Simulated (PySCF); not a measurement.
Method: PBE-D3(BJ)/def2-TZVP // PBE0-D3(BJ)/def2-TZVP (PySCF 2.14.0). Isolated molecules, 0 K electronic values unless said otherwise. One relaxed conformer stands for a flexible species; it need not be the lowest. Excitations are Tamm–Dancoff values on a coarser integration grid. The basis has no diffuse functions, so Rydberg states are missing or too high.

Reference species (SMILES): `[SiH2]=C[SiH2][SiH3]` (Si–C–Si–Si torsion 0°) (neutral, multiplicity 1).

```
Item                    Value
-------------------  --------
S1 excitation (TDA)   4.40 eV
HOMO–LUMO gap         3.48 eV
T1 excitation (TDA)   2.69 eV
HOMO                 -5.99 eV
```

Changed species: `[SiH2]1[SiH2][SiH]1C`.

Task: Predict the effect on the S1 excitation (TDA), HOMO–LUMO gap, T1 excitation (TDA) and HOMO.

Result: the S1 excitation (TDA) falls by 0.29 eV, to 4.11 eV; the HOMO–LUMO gap increases by 0.38 eV, to 3.86 eV; the T1 excitation (TDA) goes up by 0.87 eV, to 3.56 eV; the HOMO goes up by 0.29 eV, to -5.70 eV.
